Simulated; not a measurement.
The numbers below are computed, except where a source is named.
Md4+, 97 electrons, occupied as [Rn] 5f11 (the NIST ground configuration).

Level of theory: Dirac Kohn-Sham, BLYP, spin-unpolarised, spherical densities, point nucleus; open shells fill j = l - 1/2 first (a radial shooting solver on a logarithmic mesh with Libxc functionals).

Energy parts (eV):
total: -975700.27
kinetic: 1275903.20
electron-nucleus: -2590069.37
Hartree: 354046.92
exchange-correlation: -15581.03

Orbitals (lengths in bohr, moments of r in powers of bohr; r(90%) holds 90 % of the orbital's charge):
| orbital | occ. | eigenvalue (eV) | r(90%) |
|---|---|---|---|
| 1s1/2 | 2 | -146301.9 | 0.0221 |
| 2s1/2 | 2 | -28381.12 | 0.0775 |
| 2p1/2 | 2 | -27428.44 | 0.0665 |
| 2p3/2 | 4 | -21257.01 | 0.0819 |
| 3s1/2 | 2 | -7403.121 | 0.188 |
| 3p1/2 | 2 | -6974.020 | 0.181 |
| 3p3/2 | 4 | -5517.250 | 0.209 |
| 3d3/2 | 4 | -4871.549 | 0.186 |
| 3d5/2 | 6 | -4594.562 | 0.194 |
| 4s1/2 | 2 | -2018.045 | 0.393 |
| 4p1/2 | 2 | -1820.348 | 0.393 |
| 4p3/2 | 4 | -1423.048 | 0.448 |
| 4d3/2 | 4 | -1119.540 | 0.449 |
| 4d5/2 | 6 | -1049.609 | 0.464 |
| 4f5/2 | 6 | -649.6336 | 0.456 |
| 4f7/2 | 8 | -630.0892 | 0.463 |
| 5s1/2 | 2 | -502.1971 | 0.783 |
| 5p1/2 | 2 | -420.4443 | 0.812 |
| 5p3/2 | 4 | -316.3260 | 0.928 |
| 5d3/2 | 4 | -198.7110 | 1.03 |
| 5d5/2 | 6 | -183.3267 | 1.07 |
| 6s1/2 | 2 | -107.1984 | 1.70 |
| 6p1/2 | 2 | -81.9491 | 1.89 |
| 6p3/2 | 4 | -64.1708 | 2.23 |
| 5f5/2 | 6 | -53.2515 | 1.55 |
| 5f7/2 | 5 | -50.8661 | 1.59 |

The highest occupied level is 5f7/2 at -50.866 eV. Summed over all electrons, <r^2> = 44.18 bohr^2, which gives a Langevin (diamagnetic) susceptibility term of -35 x 10^-6 cm^3/mol. The density falls to 0.001 e/bohr^3 at r = 3.16 bohr. For comparison, the ionisation energy in NIST's Atomic Spectra Database is 54 eV (theoretical). In exact Kohn-Sham theory the highest level is minus the ionisation energy, but local and semilocal functionals leave it too shallow, through self-interaction and a potential that decays too fast; potentials with the right tail come closer.

Beside tabulated values, note that spin-unpolarised runs miss the spin-polarisation part of the exchange energy of open shells.

Time and hardware: the calculation behind this took 0.22 s of wall time on one thread (processor not recorded).
